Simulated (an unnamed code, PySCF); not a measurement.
Noncovalent pair: NH3 (SMILES N) (first 4 atoms) with CHF3 (SMILES FC(F)F); geometry from B3LYP-D3(BJ)/def2-TZVP.
(charge 0, multiplicity 1):
```xyz
9

N     -0.07332    -0.09998     0.02945
H      0.71955    -0.60630    -0.34933
H     -0.91135    -0.58100    -0.27843
H     -0.07790     0.81735    -0.40295
F      1.28536     0.47926     3.79075
C      0.06228     0.10192     3.37484
F     -0.82741     0.99873     3.83906
F     -0.21737    -1.08793     3.93821
H      0.02154     0.03819     2.28541
```

Counterpoise-corrected where a basis set is named; no monomer relaxation.

Cores are frozen in the correlated methods. CBS: X⁻³ extrapolation of the correlation energy, Hartree–Fock from the larger set.

Codes used: unnamed code (Gaussian basis) for Hartree–Fock, density functionals and correlated methods; PySCF for the dispersion terms. Values without a source in brackets are computed.

PBE/def2-TZVPPD gives -4.04 kcal/mol for the interaction energy.

Question: Predict the shift from PBE, with its sign, for: PBE-D3(BJ)/def2-TZVPPD, r2SCAN/def2-TZVPPD, B3LYP/def2-TZVPPD, wB97M-V/def2-TZVPPD, B2PLYP/def2-TZVPPD, MP2/CBS(aug-cc-pVDZ, aug-cc-pVTZ), MP2/CBS(aug-cc-pVDZ, aug-cc-pVTZ) + ΔCCSD(T)/aug-cc-pVDZ.

Answer: PBE-D3(BJ)/def2-TZVPPD -0.57; r2SCAN/def2-TZVPPD 0.20; B3LYP/def2-TZVPPD 0.30; wB97M-V/def2-TZVPPD -0.35; B2PLYP/def2-TZVPPD 0.06; MP2/CBS(aug-cc-pVDZ, aug-cc-pVTZ) -0.34; MP2/CBS(aug-cc-pVDZ, aug-cc-pVTZ) + ΔCCSD(T)/aug-cc-pVDZ -0.35 kcal/mol. 3 of 7 lie above PBE; the widest gap is to PBE-D3(BJ)/def2-TZVPPD.

The unnamed code is an electronic-structure program.
